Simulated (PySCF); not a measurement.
# Spin-rotation constants: `[H][Ga]([H])[CH](C)C`, C3H9Ga

Geometry:
| atom | x (Å) | y (Å) | z (Å) |
| --- | --- | --- | --- |
| Ga1 | 1.307 | 1.376 | -0.047 |
| H2 | 2.881 | 1.621 | 0.015 |
| H3 | 0.473 | 2.730 | -0.131 |
| C4 | 0.300 | -0.419 | -0.036 |
| C5 | -0.676 | -0.420 | -1.219 |
| C6 | -0.478 | -0.569 | 1.278 |
| H7 | 0.986 | -1.272 | -0.136 |
| H8 | -0.134 | -0.442 | -2.168 |
| H9 | -1.292 | 0.484 | -1.198 |
| H10 | -1.342 | -1.284 | -1.180 |
| H11 | -1.103 | -1.463 | 1.261 |
| H12 | 0.206 | -0.640 | 2.127 |
| H13 | -1.128 | 0.297 | 1.433 |

The calculation used GIAO HSE06/def2-SVP magnetisability, rotational g tensor and spin-rotation constants, non-relativistic, gas phase in PySCF 2.14.0. Geometry: GFN2-xTB.

The calculation is non-relativistic, which matters for the atoms heavier than Zn.

(1) Give the nuclear spin-rotation constants along the inertial axes (H = +C I·J) beside the isotropic shieldings.

Results:

(1) Rotational constants 7.6939, 2.6778, 2.1910 GHz. A star marks the isotopologue with that one atom substituted, in its own axes.
| atom | isotope | Caa (kHz) | Cbb (kHz) | Ccc (kHz) | mean (kHz) | σ (ppm) |
| --- | --- | --- | --- | --- | --- | --- |
| Ga1 | 69Ga | 16.238 | 4.352 | 4.750 | 8.447 | 1292.9 |
| H2 | 1H | 0.040 | -0.180 | -0.051 | -0.064 | 24.5 |
| H3 | 1H | -0.409 | -0.193 | 0.074 | -0.176 | 24.9 |
| H7 | 1H | -0.750 | -0.308 | 0.067 | -0.330 | 29.8 |
| H8 | 1H | -0.688 | -0.066 | -0.181 | -0.312 | 30.5 |
| H9 | 1H | -0.792 | -0.289 | 0.039 | -0.347 | 30.3 |
| H10 | 1H | 0.230 | -0.291 | -0.262 | -0.108 | 30.6 |
| H11 | 1H | 0.212 | -0.291 | -0.259 | -0.112 | 30.6 |
| H12 | 1H | -0.692 | -0.048 | -0.197 | -0.312 | 30.5 |
| H13 | 1H | -0.816 | -0.299 | 0.044 | -0.357 | 30.5 |
| C4 | 13C* | 1.042 | 0.358 | 0.353 | 0.584 | 166.9 |
| C5 | 13C* | 1.027 | 0.318 | 0.307 | 0.551 | 174.0 |

For the geometry as given, no vibrational averaging.

Cost: the PySCF run behind this (13 atoms in its input) took 21 s of wall time on one thread of Arm Neoverse V1, with a peak memory of 0.66 GiB. The host was shared with other jobs.
